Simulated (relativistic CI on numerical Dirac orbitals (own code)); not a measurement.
Rn11+: computed level list

Method of calculation: Dirac-Coulomb-Breit CI, KLI orbitals optimised for each configuration, model QED (radiative potential, 1s self-energy scaled to tabulated hydrogen-like ionisation energies), unscaled Slater integrals (own radial code, finite nucleus).

Configurations in the expansion (outside the closed core [Kr] 4d10 4f14): 5s2 5p6 5d7, 5s2 5p6 5d6 6s, 5s2 5p6 5d6 5f, 5s2 5p5 5d8, 5s2 5p6 5d5 6s2, 5s2 5p6 5d6 6p, 5s2 5p4 5d9, 5s2 5p6 5d6 5g, 5s2 5p6 5d5 6s 6p, 5s 5p6 5d8, 5s2 5p6 5d6 6d, 5s2 5p6 5d5 6p2, 5s2 5p6 5d6 7s, 5s2 5p6 5d6 7p, 5s2 5p5 5d7 6s, 5p6 5d9. Levels of other configurations are missing.

The lowest level is 5s2 5p6 5d7 4F_9/2, with 72 % of that term; Hund's rules for 5s2 5p6 5d7 give 4F with J = 9/2, in agreement.

```tsv
No.	Configuration	Term	J	E (cm⁻¹)	%	Next component (%)	Lifetime (s)
1	5s2 5p6 5d7	4F	9/2	0	72	25 2G	
2	5s2 5p6 5d7	2P	3/2	15793	48	24 2D	
3	5s2 5p6 5d7	2D	5/2	22396	44	25 4P	3.25e+00
4	5s2 5p6 5d7	4F	7/2	35012	91	8 2G	8.35e-04
5	5s2 5p6 5d7	4F	3/2	46986	42	32 4P	1.21e-03
6	5s2 5p6 5d7	2G	9/2	48989	43	32 2H	9.83e-04
7	5s2 5p6 5d7	4P	5/2	49296	61	31 4F	1.81e-03
8	5s2 5p6 5d7	4P	1/2	53120	56	43 2P	1.09e-03
9	5s2 5p6 5d7	2H	11/2	61653	100		1.12e-02
10	5s2 5p6 5d7	2G	7/2	65445	63	33 2F	3.14e-03
11	5s2 5p6 5d7	2F	5/2	75214	74	22 2D	2.13e-03
12	5s2 5p6 5d7	2D	5/2	83746	47	45 4F	3.15e-04
13	5s2 5p6 5d7	4F	3/2	84780	36	35 4P	4.73e-04
14	5s2 5p6 5d7	2P	1/2	94231	56	43 4P	5.58e-04
15	5s2 5p6 5d7	2D	3/2	97076	73	20 2P	9.58e-04
16	5s2 5p6 5d7	2H	9/2	97885	65	32 2G	6.33e-04
17	5s2 5p6 5d7	2F	7/2	103712	66	28 2G	6.03e-04
18	5s2 5p6 5d7	2D	5/2	135335	78	16 2F	3.13e-04
19	5s2 5p6 5d7	2D	3/2	139764	65	15 4F	1.88e-04
20	5s2 5p6 5d6 6s	6D	9/2	389746	63	28 4F	8.37e-06
21	5s2 5p6 5d6 6s	4P	5/2	403901	40	34 6D	3.76e-06
22	5s2 5p6 5d6 6s	6D	7/2	404082	26	25 4D	1.61e-06
23	5s2 5p6 5d6 6s	6D	3/2	411735	29	19 2P	2.15e-06
24	5s2 5p6 5d6 6s	6D	1/2	421119	53	30 4P	4.93e-06
25	5s2 5p6 5d6 6s	6D	7/2	421570	58	18 4D	2.33e-06
26	5s2 5p6 5d6 6s	6D	9/2	431821	24	23 4G	2.56e-06
27	5s2 5p6 5d6 6s	6D	3/2	433219	37	19 4D	1.48e-06
28	5s2 5p6 5d6 6s	4D	5/2	435132	45	21 6D	1.09e-06
29	5s2 5p6 5d6 6s	4D	7/2	439790	41	27 4H	1.19e-06
30	5s2 5p6 5d6 6s	4D	1/2	441521	54	25 2P	9.69e-07
```

Energies count from the lowest computed level; lifetimes are radiative, by E1, M1, E2, M2 decay to levels of this space only; some are left blank where a channel outside the calculation adds to the decay or the decay crosses a small, uncertain gap.

The mean weight of the leading LS term, summed over parents, in these 30 levels is 55 %, and that of the leading jj configuration (from the same eigenvectors) 86 %, so jj coupling describes them better and the LS labels are nominal.

At this charge energies of transitions that change n are usually good to better than 1 %, and those within a shell (Δn = 0) to a few per cent. Terms inside the open d or f shell come out 10 to 20 % too wide with unscaled integrals. Levels and lines within the n = 5 or 6 shells can be off by up to 10 % or somewhat more, and those that change n by about 2 %, since core polarisation is missing.

LS names give the leading component of a level, which can be under half, so a name can repeat, a term be missing and a line seem to break the LS rules.

Timing: the calculation behind this took 1.7 s of wall time on one thread (processor not recorded).
